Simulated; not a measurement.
**Molecular dynamics of C2H5OSb**

The input (input.yaml):

```yaml
crystal:
  periodic: [false, false, false]
  atoms:
    - { symbol: C, position_ang: [0.402489, 1.554839, -0.884329] }
    - { symbol: C, position_ang: [0.084763, 0.274108, -0.681773] }
    - { symbol: Sb, position_ang: [0.55895, -0.732669, 1.154959] }
    - { symbol: O, position_ang: [-1.193548, -1.686859, 1.348605] }
    - { symbol: H, position_ang: [0.162576, 2.074097, -1.819933] }
    - { symbol: H, position_ang: [0.923424, 2.154716, -0.128112] }
    - { symbol: H, position_ang: [-0.446864, -0.29556, -1.453936] }
    - { symbol: H, position_ang: [1.259755, -2.076531, 0.344507] }
    - { symbol: H, position_ang: [-1.663045, -1.312343, 2.103013] }
basis:
  gaussian: { orbitals: def2-SVP }
hamiltonian:
  xc: pbe0
md:
  timestep: 0.5
  n_steps: 300
  ensemble: nvt_langevin
  temperature: 700.0
  initial_velocities: maxwell_boltzmann
  seed: 435802
  friction: 0.02
```

Command:

```bash
$ dft run input.yaml --threads 2 --pin off --max-ram 3072MiB --backend cpu --events-out ev --progress --plain --runs-dir out
```

It starts from a relaxed structure.

Output, in part (one step line in 11, the closing report, with atoms numbered from 0):

```
md step     0: t =     0.00 fs  T =   622.2 K  F+E_penalty+E_count = -10731.01676705 eV  E_kin = 0.723856 eV  (27 SCF iters)
md step    11: t =     5.50 fs  T =   425.0 K  F+E_penalty+E_count = -10730.81829453 eV  E_kin = 0.494469 eV  (31 SCF iters)
md step    22: t =    11.00 fs  T =   294.8 K  F+E_penalty+E_count = -10730.69264387 eV  E_kin = 0.342956 eV  (31 SCF iters)
md step    33: t =    16.50 fs  T =   381.7 K  F+E_penalty+E_count = -10730.65807397 eV  E_kin = 0.444068 eV  (31 SCF iters)
md step    44: t =    22.00 fs  T =   303.4 K  F+E_penalty+E_count = -10730.65956090 eV  E_kin = 0.352974 eV  (32 SCF iters)
md step    55: t =    27.50 fs  T =   539.1 K  F+E_penalty+E_count = -10730.76473662 eV  E_kin = 0.627146 eV  (32 SCF iters)
md step    66: t =    33.00 fs  T =   346.7 K  F+E_penalty+E_count = -10730.51632670 eV  E_kin = 0.403290 eV  (32 SCF iters)
md step    77: t =    38.50 fs  T =   492.6 K  F+E_penalty+E_count = -10730.40939990 eV  E_kin = 0.573075 eV  (32 SCF iters)
md step    88: t =    44.00 fs  T =   463.4 K  F+E_penalty+E_count = -10730.18448637 eV  E_kin = 0.539064 eV  (32 SCF iters)
md step    99: t =    49.50 fs  T =   603.2 K  F+E_penalty+E_count = -10730.22227559 eV  E_kin = 0.701707 eV  (32 SCF iters)
md step   110: t =    55.00 fs  T =   812.8 K  F+E_penalty+E_count = -10730.39611176 eV  E_kin = 0.945513 eV  (32 SCF iters)
md step   121: t =    60.50 fs  T =   667.2 K  F+E_penalty+E_count = -10730.20274462 eV  E_kin = 0.776152 eV  (32 SCF iters)
md step   132: t =    66.00 fs  T =   551.7 K  F+E_penalty+E_count = -10730.30477832 eV  E_kin = 0.641858 eV  (32 SCF iters)
md step   143: t =    71.50 fs  T =   583.8 K  F+E_penalty+E_count = -10730.33957449 eV  E_kin = 0.679142 eV  (32 SCF iters)
md step   154: t =    77.00 fs  T =   616.9 K  F+E_penalty+E_count = -10730.21633420 eV  E_kin = 0.717618 eV  (31 SCF iters)
md step   165: t =    82.50 fs  T =   703.9 K  F+E_penalty+E_count = -10730.44134029 eV  E_kin = 0.818835 eV  (32 SCF iters)
md step   176: t =    88.00 fs  T =  1002.9 K  F+E_penalty+E_count = -10730.74062841 eV  E_kin = 1.166684 eV  (32 SCF iters)
md step   187: t =    93.50 fs  T =   777.8 K  F+E_penalty+E_count = -10730.51985914 eV  E_kin = 0.904889 eV  (32 SCF iters)
md step   198: t =    99.00 fs  T =   695.7 K  F+E_penalty+E_count = -10730.34775634 eV  E_kin = 0.809298 eV  (28 SCF iters)
md step   209: t =   104.50 fs  T =   682.1 K  F+E_penalty+E_count = -10730.69803434 eV  E_kin = 0.793467 eV  (32 SCF iters)
md step   220: t =   110.00 fs  T =   849.7 K  F+E_penalty+E_count = -10730.71273460 eV  E_kin = 0.988490 eV  (31 SCF iters)
md step   231: t =   115.50 fs  T =   647.7 K  F+E_penalty+E_count = -10730.48908034 eV  E_kin = 0.753513 eV  (32 SCF iters)
md step   242: t =   121.00 fs  T =   728.3 K  F+E_penalty+E_count = -10730.60729356 eV  E_kin = 0.847278 eV  (32 SCF iters)
md step   253: t =   126.50 fs  T =   581.7 K  F+E_penalty+E_count = -10730.37986572 eV  E_kin = 0.676746 eV  (31 SCF iters)
md step   264: t =   132.00 fs  T =   738.0 K  F+E_penalty+E_count = -10730.33102024 eV  E_kin = 0.858514 eV  (32 SCF iters)
md step   275: t =   137.50 fs  T =   655.3 K  F+E_penalty+E_count = -10730.11430030 eV  E_kin = 0.762329 eV  (32 SCF iters)
md step   286: t =   143.00 fs  T =   835.2 K  F+E_penalty+E_count = -10730.35006698 eV  E_kin = 0.971623 eV  (32 SCF iters)
md step   297: t =   148.50 fs  T =   864.7 K  F+E_penalty+E_count = -10730.31585187 eV  E_kin = 1.005989 eV  (32 SCF iters)
md step   300: t =   150.00 fs  T =   932.2 K  F+E_penalty+E_count = -10730.37288828 eV  E_kin = 1.084413 eV  (27 SCF iters)
Total energy: -10730.37291421 eV, -394.3339312893 hartree
Atom 0 at     0.723242     0.841412    -0.905123 Å, force     0.725799     2.078628    -0.721361 eV/Å
Atom 1 at    -0.261835     0.303553    -0.169015 Å, force     0.167359    -0.850747    -0.867657 eV/Å
Atom 2 at     0.353361    -0.820686     1.583604 Å, force    -1.107741    -0.309752    -0.033260 eV/Å
Atom 3 at    -1.514435    -1.620822     1.938012 Å, force     1.440358    -0.068312    -2.564068 eV/Å
Atom 4 at     0.509174     1.368597    -1.841486 Å, force    -0.743145    -0.288230    -0.391736 eV/Å
Atom 5 at     1.809915     1.184334    -0.773691 Å, force    -1.145168    -1.389076     1.069533 eV/Å
Atom 6 at    -1.304807     0.196279    -0.645295 Å, force     1.424864     0.157219     0.919538 eV/Å
Atom 7 at     0.894444    -2.224282     0.719262 Å, force    -0.110030     0.219669    -0.053778 eV/Å
Atom 8 at    -1.628529    -1.425177     2.830825 Å, force    -0.652296     0.450602     2.642788 eV/Å
Dipole moment:     0.303028     0.275214     0.101409 e Å
```

All steps were run. A run of 0.15 ps of so small a system gives no equilibrium averages.

The same pairs are bonded in the first frame and the last. Pairs count as bonded within 1.25 times the sum of covalent radii (0.12 Å more for H–H).

Last frame:

```xyz
9
Properties=species:S:1:pos:R:3
C 0.723 0.841 -0.905
C -0.262 0.304 -0.169
Sb 0.353 -0.821 1.584
O -1.514 -1.621 1.938
H 0.509 1.369 -1.841
H 1.810 1.184 -0.774
H -1.305 0.196 -0.645
H 0.894 -2.224 0.719
H -1.629 -1.425 2.831
```

The run took 20 min on 2 threads of Arm Neoverse N1, with other jobs on the host, peak memory 0.2 GiB.
